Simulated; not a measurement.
Reaction (homolysis of the Cl–Sn bond): `C#[C][SnH2][Cl]` → Cl• + `C#[C][SnH2]`•

Gas-phase electronic energies from the program, PBE0-D4/def2-TZVP geometries. CCSD(T)/CBS adds triple-zeta CCSD(T) − MP2 to the extrapolated MP2 energy (def2 sets, frozen cores). This one scheme is used for every species, atoms too. Functionals use def2-TZVPP. B3LYP here is the variant with VWN-RPA as its local correlation; programs differ in this. HSE06 is defined as in plane-wave codes. Open shells (•) are unrestricted, without spin–orbit coupling. Spin–orbit coupling would lower the free atoms: a little for Cl. Elements past krypton have def2 core potentials. For Sn outer-core shells are correlated without core-valence functions, so the limit isn't a true one: a few kJ/mol of doubt a bond, and 10 to 20 or more in all where bonds break to atoms.

```csv
level,ΔE (eV),difference from CCSD(T)/CBS
LDA (SPW92),4.55,0.35
revPBE-D4,3.89,-0.31
BLYP-D4,3.84,-0.36
r2SCAN-D4,4.00,-0.20
B3LYP-D4,3.90,-0.30
BHLYP-D4,3.87,-0.33
CAM-B3LYP-D4,3.95,-0.25
ωB97M-V,4.09,-0.11
B2PLYP,3.94,-0.26
revPBE,3.79,-0.41
r2SCAN,3.99,-0.21
HSE06,3.98,-0.22
HF/def2-SVP,2.93,-1.27
MP2/def2-SVP,3.92,-0.28
SCS-MP2/def2-QZVPP,4.28,0.08
MP2/CBS(def2),4.48,0.28
CCSD(T)/CBS,4.20,0
```

Largest T1 diagnostic among the species: 0.019.

At CCSD(T), def2-SVP lies −0.51 eV from the extrapolated value and def2-TZVPP −0.24 eV: correlation converges slowly with the basis, and small sets miss more of it in the bonded molecule than in its fragments. From r2SCAN to r2SCAN0 (25 % exact exchange), in def2-TZVPP and without D4, ΔE moves by −0.06 eV: exact exchange takes away binding that semilocal exchange gives to molecules. In def2-TZVPP, CCSD(T) changes the Hartree–Fock value by +0.96 eV (the triples alone add +0.10 eV) and MP2 changes it by +1.24 eV; breaking electron pairs costs correlation energy, which Hartree–Fock lacks.

CCSD(T)/CBS has its own doubt, a few kJ/mol and more with outer-core shells, so smaller differences from it don't rank the levels.

Wall times of runs on species here (6 to 7 atoms): revPBE-D4/def2-TZVPP single point (2 runs), 2.6 to 4.6 s each; BLYP-D4/def2-TZVPP single point (2 runs), 2.6 to 8 s each; r2SCAN-D4/def2-TZVPP single point (2 runs), 6.5 to 7.5 s each; B97M-V/def2-TZVPP single point (2 runs), 12 to 13 s each; MP2/def2-QZVPP single point, 24 s; PBE0-D4/def2-TZVP vibrational analysis, 84 s. They ran on 2 threads (processor not recorded). The program was a development build.
